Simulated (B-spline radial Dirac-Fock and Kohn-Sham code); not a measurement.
Magnetic form factor of the 4d shell of Mt⁷⁰⁺

System: meitnerium as Mt⁷⁰⁺, [Kr] 4d3 (predicted ground configuration).

Input of the calculation (task.json; shells as n, l, electrons):

```json
{"items": [{
  "Z": 109,
  "q": 70,
  "cfg": [[1, 0, 2], [2, 0, 2], [2, 1, 6], [3, 0, 2], [3, 1, 6], [3, 2, 10], [4, 0, 2], [4, 1, 6], [4, 2, 3]],
  "A": 277,
  "rrms": 6.0196,
  "do": ["scatter"],
  "s": [0.0, 0.08, 0.1, 0.12, 0.15, 0.18, 0.23, 0.29, 0.36, 0.44, 0.55, 0.69, 0.86, 1.07, 1.33, 1.65, 2.06, 2.57, 3.2, 3.98, 4.96, 6.18, 7.7],
  "pz": [0, 0.1, 0.14, 0.19, 0.25, 0.34, 0.47, 0.63, 0.86, 1.2, 1.6, 2.2, 3.0, 4.0, 5.5, 7.4, 10.0, 14.0, 19.0, 26.0, 35.0],
  "hv_scatter": [1000, 5000, 8047.8, 10000, 17479.3, 20000, 30000, 50000]
}]}
```

Command: `python xray_run.py task.json out`

The computed values come from a radial atomic solver: Dirac-Fock orbitals of the configuration average with a finite nucleus. ⟨j_K⟩ is the integral of the 4d radial density with the spherical Bessel function j_K(4πsr), s = sin θ/λ.

```
s (Å⁻¹)    ⟨j0⟩    ⟨j2⟩    ⟨j4⟩
      0  1.0000  0.0000  0.0000
   0.08  0.9968  0.0013  0.0000
    0.1  0.9951  0.0020  0.0000
   0.12  0.9929  0.0028  0.0000
   0.15  0.9889  0.0044  0.0000
   0.18  0.9841  0.0063  0.0000
   0.23  0.9742  0.0103  0.0000
   0.29  0.9592  0.0162  0.0001
   0.36  0.9377  0.0246  0.0002
   0.44  0.9082  0.0360  0.0005
   0.55  0.8599  0.0545  0.0011
   0.69  0.7875  0.0813  0.0027
   0.86  0.6875  0.1164  0.0061
   1.07  0.5550  0.1590  0.0133
   1.33  0.3930  0.2027  0.0272
```

Radial moments of the shell: ⟨r²⟩ = 0.06705, ⟨r⁴⟩ = 0.006550, ⟨r⁶⟩ = 0.0008310 in powers of bohr.
